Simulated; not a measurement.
Bh IV, configuration [Rn] 5f12.5 6d4 7s0.5 7p1 (fractional occupations, a model configuration). Method: Dirac Kohn-Sham, PBE, spin-unpolarised, spherical densities, finite nucleus; open shells are shared between the two j in proportion to 2j + 1; Fermi nuclear charge, rms radius 5.97 fm (estimated from 0.836 A^(1/3) + 0.57 fm); computed with a radial shooting solver on a logarithmic mesh with Libxc functionals.

X-ray form factor f0, the Fourier transform of the density (f0(0) = 104):

sin(theta)/lambda (1/angstrom)  f0 (electrons)
0.05                                   102.908
0.1                                     99.946
0.15                                    95.812
0.2                                     91.151
0.25                                    86.368
0.3                                     81.680
0.4                                     72.993
0.5                                     65.492
0.6                                     59.184
0.8                                     49.448
1                                       42.396
1.25                                    35.909
1.5                                     30.892
2                                       23.081

Timing: the run behind this took 0.25 s (wall time) on one thread (processor not recorded).
